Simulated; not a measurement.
Ir XIX, configuration [Kr] 4d10 4f12 5s1. All-electron calculation, scalar-relativistic Kohn-Sham, r2SCAN, spin-polarised, spherical densities, finite nucleus; open shells are filled with parallel spins first (spin-orbit coupling, left out, can overturn this in heavy ions); meta-GGA in the generalised Kohn-Sham scheme; Fermi nuclear charge, rms radius 5.4032 fm. Program: a radial shooting solver on a logarithmic mesh with Libxc functionals.

Unscreened Slater integrals over Kohn-Sham orbitals (cm^-1). They are taken over the spin-up orbitals.

integral    value
F0(5s,5s)  230020
F0(5s,4f)  273700
G3(5s,4f)   36620
F0(5s,4d)  276000
G2(5s,4d)   31947
F0(5s,4p)  278360
G1(5s,4p)   25352
F0(4f,4f)  411510
F2(4f,4f)  209030
F4(4f,4f)  134180
F6(4f,4f)   97453
F0(4f,4d)  415100
F2(4f,4d)  207110
F4(4f,4d)  134340
G1(4f,4d)  235050
G3(4f,4d)  153420
G5(4f,4d)  110160
F0(4f,4p)  424570
F2(4f,4p)  214750
G2(4f,4p)  184680
G4(4f,4p)  130380
F0(4d,4d)  423260
F2(4d,4d)  216360
F4(4d,4d)  145720
F0(4d,4p)  432560
F2(4d,4p)  222850
G1(4d,4p)  281720
G3(4d,4p)  177790
F0(4p,4p)  443180
F2(4p,4p)  232260

Derived for the open shells (J is the average intra-shell exchange parameter used in DFT+U). 4f: F4/F2 = 0.642, F6/F2 = 0.466, J = (286 F2 + 195 F4 + 250 F6)/6435 = 17140 cm^-1.

The calculation behind this took 0.22 s on one thread (processor not recorded).
